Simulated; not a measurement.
Reaction (redistribution): `C[SiH](F)[SiH2]S` + `C[BH][GaH][CH3]` → `[CH3][GaH][SiH2]S` + `CB[SiH](C)F`

Program: an electronic-structure code. Geometries: PBE0-D4/def2-TZVP. ΔE: electronic, gas phase. CCSD(T)/CBS adds triple-zeta CCSD(T) − MP2 to the extrapolated MP2 energy (def2 sets, frozen cores). Functionals use def2-TZVPP. For Ga outer-core shells are correlated without core-valence functions, which leaves a few kJ/mol of doubt a bond. Scalar relativity is left out up to krypton. Each species was taken in one conformer, which may not be the lowest. Close contacts that the SMILES don't draw, and that count in the energies: S···Ga 2.84 Å in `[CH3][GaH][SiH2]S`.

```
             level  ΔE (kcal/mol)
            PBE-D4           -4.9
         r2SCAN-D4           -4.8
            r2SCAN           -4.7
     HF/def2-TZVPP           -0.4
SCS-MP2/def2-TZVPP           -3.4
   CCSD/def2-TZVPP           -3.2
    MP2/def2-QZVPP           -3.9
SCS-MP2/def2-QZVPP           -3.0
```

Task: What does CCSD(T)/CBS give? (An estimate is asked.)

Result: The calculation gave: -3.5 kcal/mol. The listed levels differ from it by -1.4, -1.3, -1.2, 3.1, 0.1, 0.3, -0.4, 0.5 kcal/mol.

Largest T1 diagnostic among the species: 0.013.

In def2-TZVPP, CCSD(T) changes the Hartree–Fock value by −3.6 kcal/mol (the triples alone add −0.8 kcal/mol) and MP2 changes it by −3.8 kcal/mol.

CCSD(T)/CBS has its own doubt, a few kJ/mol and more with outer-core shells, so smaller differences from it don't rank the levels.

Wall times of runs on species here (11 to 13 atoms): PBE-D4/def2-TZVPP single point (4 runs), 2.1 to 3.2 s each; r2SCAN-D4/def2-TZVPP single point (4 runs), 3.7 to 5.5 s each; MP2/def2-QZVPP single point (4 runs), 21 to 28 s each; CCSD(T)/def2-TZVPP single point (4 runs), 2.3 to 3.5 min each. They ran on 4 threads of various Arm Neoverse and Intel Xeon processors. The hosts were shared with other jobs. The program was a development build.
